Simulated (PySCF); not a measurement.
Results of a calculation; reference values are marked as such.
Ge2H5O2

Ge2H5O2 is a small molecule (built as: Ge site whose three back bonds go to OGeH3, OH, H), neutral, doublet. The structure, one conformer, was relaxed in the gas phase by PBE0-D3(BJ)/def2-SVP. No frequency run checks that it is a minimum.

SMILES: [OH][GeH][O][GeH3]

```xyz
9

Ge   -1.351    0.820   -0.373
O     0.019    0.233    0.603
Ge    1.701   -0.194    0.206
O    -2.543   -0.499   -0.495
H    -2.094    1.906    0.461
H     2.284   -0.811    1.485
H     1.708   -1.213   -0.953
H     2.469    1.078   -0.202
H    -2.150   -1.344   -0.741
```
(Å; atoms numbered from 1)

EPR values by unrestricted B3LYP, IGLO-III on O, def2-TZVP-core on Ge, pcH-1 on H (-core: s and p functions uncontracted, three tight s functions added).

(1) Predict g and the largest hyperfine couplings. Where does the spin sit?

(2) How do the isotropic couplings move with BHandHLYP?

Answers

(1) g = 1.9958, 1.9995, 2.0024. The spin sits on Ge1 (67 %, bonded to 2 O + 1 H) by Mulliken populations.
```tsv
atom	isotope	isotropic (MHz)	dipolar, principal values (MHz)
Ge1	73Ge	-304.1	-49.3, 24.1, 25.3
H5	1H	285.9	-3.7, -0.5, 4.2
O2	17O	-15.8	-43.3, 21.2, 22.1
O4	17O	-14.2	-42.9, 20.9, 22.0
H9	1H	-10.1	-11.2, -4.0, 15.2
H7	1H	-1.6	-1.7, -1.2, 2.9
```

(2) Ge1 -304.1 to -323.9 MHz, H5 285.9 to 283.9 MHz, O2 -15.8 to -21.6 MHz, O4 -14.2 to -19.6 MHz.

Hyperfine couplings lack scalar relativity, which matters from Cu on.

Cost: of two timed runs behind this (inputs of 9 atoms), the shorter took 3.7 min of wall time and the longer 3.8 min, on one thread of Arm Neoverse V1. The hosts were shared with other jobs.
